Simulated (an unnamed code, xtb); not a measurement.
One start relaxed at several levels (xtb for GFN2-xTB, else the unnamed code in def2-TZVP; correlated levels with the program's default frozen cores; the unnamed code runs restricted): C2H4OSi (intended: SMILES OC1=C[SiH2]1), H5 moved onto C2.

```xyz
8

O      0.9918     1.3401    -1.4659
C      0.3573     0.6056    -0.4737
C     -0.7142     0.5256     0.4982
Si     0.3167    -0.8520     0.4450
H     -0.3653     0.2824    -1.2660
H     -1.5742     0.9967     0.9537
H     -0.2864    -1.9982    -0.2510
H      1.2742    -0.9002     1.5598
```
Charge 0, spin multiplicity 1.

MP2 started from a stationary point reached with PBE0/def2-TZVP. Bonds are judged by distance (1.2 times the sum of covalent radii, 1.32 for bridging hydrogen, 1.5 where pieces are held stiffly; atoms across a flat four-ring of two O, N, S or halogen bridges, and doubly bridged s-block atoms, are not joined).

```csv
level,first stationary point,lowering from it (kcal/mol),final structure,point group,C–C bonds (Å),C–O bonds (Å),C–Si bonds (Å),lowest mode (cm⁻¹),"rough cost (core-s, shared machine)"
GFN2-xTB,minimum,0.0,O=CC=[SiH2],Cs,1.431,1.215,1.772,143,-
PBE,minimum,0.0,O=C=C[SiH3],Cs,1.315,1.170,1.859,98,200
PBE0,minimum,0.0,O=C1C[SiH2]1,C1,1.502,1.190,1.883 to 1.896,79,300
MP2,minimum,0.0,O=C1C[SiH2]1,Cs,[?],[?],[?],58,600 (from a pre-relaxed start)
```

**Question.** Estimate the withheld MP2 entries.

**Answer.** 
- MP2, C–C bonds (Å): 1.517
- MP2, C–O bonds (Å): 1.205
- MP2, C–Si bonds (Å): 1.881 to 1.898

GFN2-xTB: Another start of this set ends 23.6 kcal/mol lower at this level (C#C[SiH2]O; Cs).
PBE: The intended structure (SMILES OC1=C[SiH2]1) lies 31.6 kcal/mol higher at this level.
PBE0: Another start of this set ends 33.0 kcal/mol lower at this level (C#C[SiH2]O; Cs).
MP2: Another start of this set ends 46.6 kcal/mol lower at this level (C#C[SiH2]O; Cs).
